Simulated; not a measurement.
The numbers below are computed, except where a source is named.
All-electron atom: Db4+ in [Rn] 5f14 6d0.5 7p0.5 (fractional occupations, a model configuration). Level of theory: scalar-relativistic Kohn-Sham, SOGGA, spin-polarised, spherical densities, finite nucleus; open shells are filled with parallel spins first (spin-orbit coupling, left out, can overturn this in heavy ions); Fermi nuclear charge, rms radius 5.96 fm (estimated from 0.836 A^(1/3) + 0.57 fm) (a radial shooting solver on a logarithmic mesh with Libxc functionals).

Normalised radial functions P(r) = r R(r), r in bohr:

r	6p up	6d down
0.001226	0.0056	0.0000
0.001674	0.0091	0.0001
0.002306	0.0148	0.0002
0.00315	0.0235	0.0004
0.004338	0.0374	0.0008
0.005926	0.0576	0.0018
0.008096	0.0862	0.0040
0.01115	0.1242	0.0088
0.01523	0.1653	0.0183
0.02081	0.1965	0.0363
0.02866	0.1907	0.0684
0.03915	0.1145	0.1148
0.05349	-0.0428	0.1663
0.07366	-0.2228	0.1898
0.1006	-0.2571	0.1292
0.1386	-0.0169	-0.0444
0.1893	0.3163	-0.2279
0.2586	0.2980	-0.2204
0.3562	-0.2125	0.0727
0.4866	-0.5438	0.3672
0.6648	-0.1101	0.2814
0.9155	0.6946	-0.2010
1.251	1.0208	-0.6731
1.709	0.7547	-0.8271
2.353	0.3144	-0.6269
3.215	0.0727	-0.3040
4.427	0.0072	-0.0792
6.048	0.0003	-0.0101
8.262	0.0000	-0.0005

6p up: eigenvalue -77.979 eV, 4 radial nodes at r = 0.0497, 0.141, 0.317, 0.695 bohr, <r> = 1.38 bohr, 90 % of the charge inside 1.97 bohr. 6d down (empty): eigenvalue -39.047 eV, 3 radial nodes at r = 0.129, 0.334, 0.814 bohr, <r> = 1.92 bohr, 90 % of the charge inside 2.81 bohr.

Cost: the run behind this took 0.49 s of wall time on one thread (processor not recorded).
